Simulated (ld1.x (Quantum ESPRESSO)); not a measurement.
Configuration tests for radon (TM)

| Property | Result |
| --- | --- |
| Element | Rn (Z = 86) |
| Generator | ld1.x (Quantum ESPRESSO) 7.5 |
| Type | norm-conserving Troullier–Martins (Kleinman–Bylander form) |
| Functional | PBEsol |
| Relativity | scalar-relativistic |
| Frozen core | [Xe] 4f14 5d10 |
| Valence charge | 8 |
| Reference configuration | 6s2 6p4 (charge +2) |
| Partial waves | 6s (bound): rc 1.35 bohr; 6p (bound): rc 1.65 bohr; 6d channel at 0.5 Ry: rc 1.75 bohr |
| Local potential | the d channel |
| Core correction | a·sin(br)/r model core inside 0.96 bohr |

Energies are relative to the spin-unpolarised reference configuration 6s2 6p4; without spin polarisation the order of configurations can differ from experiment.

| valence configuration | charge | ΔE all-electron (eV) | error AE − PS (meV) |
| --- | --- | --- | --- |
| 6s2 6p6 | 0 | -32.212 | -5.0 |
| 6s2 6p5 | +1 | -20.430 | +2.1 |
| 6s2 6p3 | +3 | 29.771 | -32 |
| 6s2 6p5.5 | +0.5 | -27.352 | -1.2 |

What are ΔE and the potential's error for 6s2 6p2?

ΔE = 69.440 eV all-electron; the error (AE − PS) is -128 meV.

What are ΔE and the potential's error for 6s1 6p6?

ΔE = -5.416 eV all-electron; the error (AE − PS) is -8.5 meV.

Note: ghost states, extra bound levels that the all-electron valence spectrum of the same l lacks: s at -926.4 eV, p at -346.6 eV. A true bound ghost makes a file unfit for plane-wave use.

Time and hardware: the calculation behind this took 1.2 s of wall time on one thread (processor not recorded).
